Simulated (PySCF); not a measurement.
## Mayer bond orders and bond lengths

C3H3FN2OS.
Atom-mapped SMILES: `[CH3:1][S:2][c:3]1[n:4][n:5][c:6]([F:7])[o:8]1` (hydrogens: H9, H10, H11 on C1)

Geometry (GFN2-xTB, Å), atoms numbered from 1 in this order:
```
atom  x, y, z in Å
C1    -2.1767   -0.3025   -0.5404
S2    -0.9236    0.3991   -1.6512
C3     0.4302    0.2185   -0.6163
N4     0.4496   -0.2803    0.5821
N5     1.7302   -0.2207    1.0116
C6     2.4007    0.3049    0.0571
F7     3.6772    0.5585    0.0221
O8     1.6626    0.6211   -1.0266
H9    -1.9101   -1.3279   -0.3099
H10   -3.1206   -0.2569   -1.0728
H11   -2.2141    0.2889    0.3676
```

Bond orders from the PBE0/pcSseg-1 density (PySCF). Geometry: GFN2-xTB, one conformer, isolated molecule.

(1) How far do the computed orders between heavy atoms stray from the drawn ones?

(2) Set the Mayer orders of the bonds between heavy atoms beside their lengths.

Results:

(1) The largest departure is 0.482, at O8–C3 (drawn aromatic, 1.018), counting aromatic bonds as 1.5. The bonds drawn aromatic range from 1.02 to 1.73.

(2) 
```
 bond  drawn as  length (Å)  Mayer order
C1–S2    single       1.816        0.990
S2–C3    single       1.714        1.064
C3–N4  aromatic       1.298        1.604
N4–N5  aromatic       1.352        1.120
N5–C6  aromatic       1.279        1.725
C6–F7    single       1.302        1.078
C6–O8  aromatic       1.349        1.089
O8–C3  aromatic       1.360        1.018
```

Bonds between the same two heavy elements. C–S: lowest C1–S2 (0.990, 1.816 Å), highest S2–C3 (1.064, 1.714 Å). C–N: lowest C3–N4 (1.604, 1.298 Å), highest N5–C6 (1.725, 1.279 Å). C–O: lowest O8–C3 (1.018, 1.360 Å), highest C6–O8 (1.089, 1.349 Å).

Q: And the bonds to hydrogen?

A: C–H: 0.94 to 0.95 (3 bonds).

Q: Sum the orders of all bonds at each heavy atom with more than one neighbour and set the sums beside the valence in the SMILES.

A: C1 3.822 (drawn 4), S2 2.054 (drawn 2), C3 3.686 (drawn 4), N4 2.724 (drawn 3), N5 2.845 (drawn 3), C6 3.892 (drawn 4), O8 2.107 (drawn 2). Orders between atoms that aren't bonded are not in these sums.

Mayer orders depend on the basis set.

The PBE0/pcSseg-1 NMR shielding run behind this (11 atoms in its input) took 18 s of wall time on one thread of Arm Neoverse V2, with a peak memory of 0.72 GiB. The host was shared, so the time is rough.
